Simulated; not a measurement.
Computed with an electronic-structure code on PBE0-D4/def2-TZVP structures; ΔE is electronic, products minus reactants. CCSD(T)/CBS adds triple-zeta CCSD(T) − MP2 to the extrapolated MP2 energy (def2 sets, frozen cores). This one scheme is used for every species. DFT in def2-TZVPP. HSE06 is defined as in plane-wave codes. For Ge outer-core shells are correlated without core-valence functions, which leaves a few kJ/mol of doubt a bond. Scalar relativity is left out up to krypton. One conformer a species, not always the lowest.

Consider the ligand exchange at a Ge–N bond: `[GeH3][NH][GeH3]` + `C[SiH2]O` → `C[SiH2][O][GeH3]` + `[NH2][GeH3]`.

| level | ΔE (kcal/mol) | difference from CCSD(T)/CBS |
| --- | --- | --- |
| BLYP-D4 | -8.2 | -1.2 |
| r2SCANh-D4 | -7.9 | -0.9 |
| ωB97X-V | -7.9 | -0.9 |
| PBE-QIDH | -7.1 | -0.1 |
| PBE | -7.1 | -0.1 |
| BLYP | -8.6 | -1.6 |
| r2SCANh | -7.9 | -0.9 |
| r2SCAN0 | -7.8 | -0.8 |
| HSE06 | -7.1 | -0.1 |
| BHLYP | -8.8 | -1.8 |
| LC-ωPBE | -7.4 | -0.4 |
| HF/def2-TZVPP | -9.8 | -2.8 |
| MP2/def2-TZVPP | -6.9 | 0.1 |
| CCSD(T)/def2-TZVPP | -7.2 | -0.2 |
| MP2/def2-QZVPP | -6.8 | 0.2 |
| HF/CBS(def2) | -10.1 | -3.1 |
| CCSD(T)/CBS | -7.0 | 0 |

Largest T1 diagnostic among the species: 0.011.

At CCSD(T), def2-SVP lies −0.9 kcal/mol from the extrapolated value and def2-TZVPP −0.2 kcal/mol. In def2-TZVPP, CCSD(T) changes the Hartree–Fock value by +2.6 kcal/mol (the triples alone add +0.3 kcal/mol) and MP2 changes it by +3.0 kcal/mol.

CCSD(T)/CBS has its own doubt, a few kJ/mol and more with outer-core shells, so smaller differences from it don't rank the levels.

Wall times of runs on species here (7 to 12 atoms): BLYP-D4/def2-TZVPP single point (4 runs), 1.1 to 4.5 s each; r2SCANh-D4/def2-TZVPP single point (4 runs), 2.8 to 8.5 s each; MP2/def2-QZVPP single point (3 runs), 9 to 26 s each; PBE0-D4/def2-TZVP vibrational analysis (4 runs), 38 s to 2.5 min each. They ran on 2 to 4 threads of Arm Neoverse V2 (where recorded). Some hosts were shared, and the program was a development build.
